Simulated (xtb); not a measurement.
Cl2Pb, charge -1, doublet, at a GFN2-xTB geometry (such geometries of metal compounds can be far from the true shape) (a state made from the parent by changing its charge; the spin is typed, not shown lowest).

Input for xtb:
```
$ xtb mol.xyz --gfn 2 --chrg -1 --uhf 1 --vomega --json

# file mol.xyz
3

Pb     0.00704312    -0.01025569     0.42593907
Cl     1.47900338     1.68337558    -1.01206530
Cl    -1.51297608    -1.63390696    -1.04246435
```

**Question.** What does this run give for the vertical ionisation energy (with the method's empirical shift), vertical electron affinity (with the method's empirical shift)?

**Answer.** 
```json
{
  "vertical ionisation energy (with the method's empirical shift)": "1.22 eV",
  "vertical electron affinity (with the method's empirical shift)": "-5.00 eV"
}
```

The affinity is that of the anion, so it describes the step to the dianion. Its negative sign means that the added electron is unbound. Only the method's small basis holds it in place, so the size of this value isn't a physical binding energy.
